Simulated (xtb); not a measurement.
xtb input (GFN2-xTB):

```bash
xtb mol.xyz --gfn 2 --ohess tight --chrg 1 --uhf 1
```
mol.xyz:
```
3

Cd    -0.00427780    -0.02023805    -0.00833196
Cl     1.62440813     0.41985026    -1.60848599
Cl    -1.63723282    -0.36940797     1.53049112
```

End of the output:

```
optimized geometry written to: xtbopt.xyz

           -------------------------------------------------
          | TOTAL ENERGY               -9.207447668761 Eh   |
          | TOTAL ENTHALPY             -9.200642147984 Eh   |
          | TOTAL FREE ENERGY          -9.236443276265 Eh   |
          | GRADIENT NORM               0.000047288596 Eh/α |
          | HOMO-LUMO GAP               3.085924429223 eV   |
           -------------------------------------------------

------------------------------------------------------------------------
------------------------------------------------------------------------
 total:
 SCF:
 ANC optimizer:
 analytical hessian:
```
